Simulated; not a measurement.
Reactions of C₂H₆N₂S (`N=CNCS`).

Isolated molecules relaxed with PBE0-D4/def2-TZVP; ΔE leaves out vibrations. CCSD(T)/CBS is the MP2 limit (def2-TZVPP, def2-QZVPP) plus CCSD(T) − MP2 in def2-TZVPP, frozen cores. This one scheme is used for every species, atoms too. Functionals use def2-TZVPP. No spin–orbit coupling; open shells (•) take unrestricted orbitals. Spin–orbit coupling would lower the free atoms: a little for C, S. For Se outer-core shells are correlated without core-valence functions, so the limit isn't a true one: a few kJ/mol of doubt a bond, and 10 to 20 or more in all where bonds break to atoms. Scalar relativity is left out up to krypton. One conformer a species, not always the lowest.

```json
{"reaction": "`N=CNCS` + H₂ → `CNC=N` + H₂S", "CCSD(T)/CBS(def2) (kJ/mol)": "-48"}
{"reaction": "`N=CNCS` → `CNC(N)=S`", "CCSD(T)/CBS(def2) (kJ/mol)": "-57"}
{"reaction": "`N=CNCS` → 2 C• + 6 H• + 2 N• + S•", "CCSD(T)/CBS(def2) (kJ/mol)": "?"}
{"reaction": "`N=CNCS` + `OC[SeH]` → `N=COC[SeH]` + `NCS`", "CCSD(T)/CBS(def2) (kJ/mol)": "47"}
{"reaction": "`N=CNCS` + `CNC=O` → `CN(C=N)C=O` + `NCS`", "CCSD(T)/CBS(def2) (kJ/mol)": "?"}
{"reaction": "`N=CNCS` → `NC/N=C/S`", "CCSD(T)/CBS(def2) (kJ/mol)": "39"}
```

Question: Fill in the missing values. (Estimate.)

Answer: The calculation gave: `N=CNCS` → 2 C• + 6 H• + 2 N• + S•: +4065.6 kJ/mol; `N=CNCS` + `CNC=O` → `CN(C=N)C=O` + `NCS`: +30.2 kJ/mol.

Largest T1 diagnostic: 0.015, for `CN(C=N)C=O`.

Wall-clock times of runs on species here (2 to 12 atoms): PBE0-D4/def2-TZVPP single point (11 runs), 0.05 to 3.4 s each; MP2/def2-QZVPP single point (9 runs), 11 to 30 s each; PBE0-D4/def2-TZVP relaxation (11 runs), 0.15 to 38 s each; CCSD(T)/def2-TZVPP single point (11 runs), 0.1 s to 4.3 min each. They ran on 2 to 4 threads of various AMD EPYC and Arm Neoverse processors (where recorded). Some hosts were shared, so the times are rough. The program was a development build.
